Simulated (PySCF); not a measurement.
Geometry (Å), atoms numbered from 1 in this order:
```xyz
9

Te   -0.011   -0.016   -1.574
C     1.574   -0.055   -0.064
F     1.554   -1.168    0.653
F     1.483    0.970    0.770
F     2.739    0.017   -0.702
C    -1.545    0.038   -0.014
F    -1.489    1.151    0.703
F    -1.441   -0.988    0.817
F    -2.731   -0.018   -0.614
```

Geometry: PBE0-D3(BJ)/def2-SVP; GIAO absolute shieldings from PySCF 2.14, gas phase, scalar relativity only through the core potential, averaged over equivalent atoms.

At KT2/pcSseg-1 (def2-TZVP on Te) (186 basis functions, 53 s wall time on 1 thread of an Arm Neoverse N1, shared host):
| atoms | σ (ppm) |
| --- | --- |
| C2/C6 | 38.4 |
| F3/F4/F5/F7/F8/F9 | 176.2 |

Predict the values at PBE0/pcSseg-1 (def2-TZVP on Te) on the same geometry.

Results:


| atoms | σ at PBE0/pcSseg-1 (def2-TZVP on Te) | change |
| --- | --- | --- |
| C2/C6 | 39.8 | +1.4 |
| F3/F4/F5/F7/F8/F9 | 202.3 | +26.1 |

The largest change is at F3/F4/F5/F7/F8/F9 (fluorine bonded to C). Cost: 186 basis functions, 52 s wall time on 1 thread of an Arm Neoverse N1, shared host.

Te is described by an effective core potential, so it has no shielding of its own here; spin–orbit effects on the atoms bonded to it, which can be large, are absent, and the values of these neighbours are rough. The averaged F atoms aren't alike in the static structure (σ from 170 to 189 ppm); the average presumes fast exchange among these sites.
